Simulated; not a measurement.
Q: Predict a relaxed structure of diphenyliodonium bromide, `[Br-].c1ccc([I+]c2ccccc2)cc1`, charge 0, singlet, at PBE-D4/def2-SVP.

A: 
```xyz
24

Br   -0.007    2.417   -0.376
C    -2.842   -0.627   -4.007
C    -2.995   -1.502   -2.922
C    -2.150   -1.390   -1.800
C    -1.166   -0.400   -1.816
I     0.269   -0.555   -0.106
C     1.295    0.114    1.773
C     1.126   -0.787    2.825
C     1.865   -0.572    4.005
C     2.732    0.527    4.101
C     2.867    1.419    3.023
C     2.135    1.222    1.839
C    -0.994    0.492   -2.872
C    -1.845    0.364   -3.983
H    -3.511   -0.711   -4.877
H    -3.785   -2.269   -2.929
H    -2.268   -2.071   -0.942
H     0.442   -1.647    2.745
H     1.745   -1.264    4.853
H     3.301    0.697    5.027
H     3.548    2.281    3.098
H     2.196    1.926    0.994
H    -0.234    1.286   -2.816
H    -1.723    1.049   -4.837
```
 This is one stationary point.

In the def2 sets I takes a core potential; there is no spin–orbit coupling.

Run time: the PBE-D4/def2-SVP relaxation behind this (24 atoms in its input) needed 48 s of wall time on 4 threads of Arm Neoverse V1. Launch command: `dft run in.yaml --threads 4 --pin off --events-out ev --progress --plain --max-ram 6963MiB`. The host was shared, so the time is rough. The program was a development build.
